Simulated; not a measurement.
Reaction (cleavage of the Zn–Al bond): `[NH2][Zn][AlH][F]` + `O[SiH3]` → `[NH2][Zn][O][SiH3]` + `[F][AlH2]`

Computed with an electronic-structure code on PBE0-D4/def2-TZVP structures; ΔE is electronic, products minus reactants. CBS: MP2 limit from def2 TZ/QZ plus the TZ coupled-cluster correction, frozen cores. This one scheme is used for every species. Functionals use def2-TZVPP. HSE06 is defined as in plane-wave codes. Scalar relativity is left out up to krypton. Each species was taken in one conformer, which may not be the lowest.

CCSD(T)/CBS gives -6.6 kcal/mol.

Question: Another level gave -9.4 kcal/mol. Which?
A. SCS-MP2/def2-TZVPP
B. B97M-V/def2-TZVPP
C. CAM-B3LYP/def2-TZVPP
D. HSE06-D4/def2-TZVPP

Answer: A. SCS-MP2/def2-TZVPP -9.4, HSE06-D4 -2.4, B97M-V -7.3, CAM-B3LYP -5.8 kcal/mol.

Largest T1 diagnostic among the species: 0.016.

At CCSD(T), def2-SVP lies −4.0 kcal/mol from the extrapolated value and def2-TZVPP −0.5 kcal/mol. From BLYP to BHLYP (50 % exact exchange), in def2-TZVPP and without D4, ΔE moves by −2.4 kcal/mol.

Wall-clock times of runs on species here: PBE0-D4/def2-TZVP vibrational analysis (4 runs), 3 s to 2.5 min each. They ran on 2 to 4 threads of Arm Neoverse V1 or Arm Neoverse V2 (where recorded). Some shared hosts; development build.
